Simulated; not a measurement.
Results of a calculation; reference values are marked as such.
U2+, 90 electrons, occupied as [Rn] 5f4.

Code: a radial shooting solver on a logarithmic mesh with Libxc functionals. Model: scalar-relativistic Kohn-Sham, PBE, spin-unpolarised, spherical densities, point nucleus.

Energy parts (hartree):
| part | energy |
|---|---|
| total | -27978.4200 |
| kinetic | 32950.6044 |
| electron-nucleus | -70838.7741 |
| Hartree | 10381.5225 |
| exchange-correlation | -471.7729 |

Orbitals (lengths in bohr, moments of r in powers of bohr; r(90%) holds 90 % of the orbital's charge):
| orbital | occ. | eigenvalue (hartree) | r(90%) | <r^2> |
|---|---|---|---|---|
| 1s | 2 | -4267.333 | 0.0253 | 0.0002612 |
| 2s | 2 | -798.1382 | 0.0895 | 0.003904 |
| 2p | 6 | -662.6441 | 0.0874 | 0.003496 |
| 3s | 2 | -201.7472 | 0.217 | 0.02501 |
| 3p | 6 | -164.1557 | 0.228 | 0.02685 |
| 3d | 10 | -131.6691 | 0.214 | 0.02236 |
| 4s | 2 | -51.64983 | 0.458 | 0.1156 |
| 4p | 6 | -39.37798 | 0.498 | 0.1350 |
| 4d | 10 | -27.06566 | 0.529 | 0.1474 |
| 4f | 14 | -14.01420 | 0.550 | 0.1473 |
| 5s | 2 | -11.71997 | 0.941 | 0.4973 |
| 5p | 6 | -7.93536 | 1.07 | 0.6345 |
| 5d | 10 | -3.96571 | 1.29 | 0.8918 |
| 6s | 2 | -2.13568 | 2.11 | 2.462 |
| 6p | 6 | -1.25199 | 2.65 | 3.794 |
| 5f | 4 | -0.49131 | 2.56 | 2.988 |

The highest occupied level is 5f at -13.369 eV. The density falls to 0.001 e/bohr^3 at r = 3.85 bohr.

Run time: the calculation behind this took 0.2 s of wall time on one thread (processor not recorded).
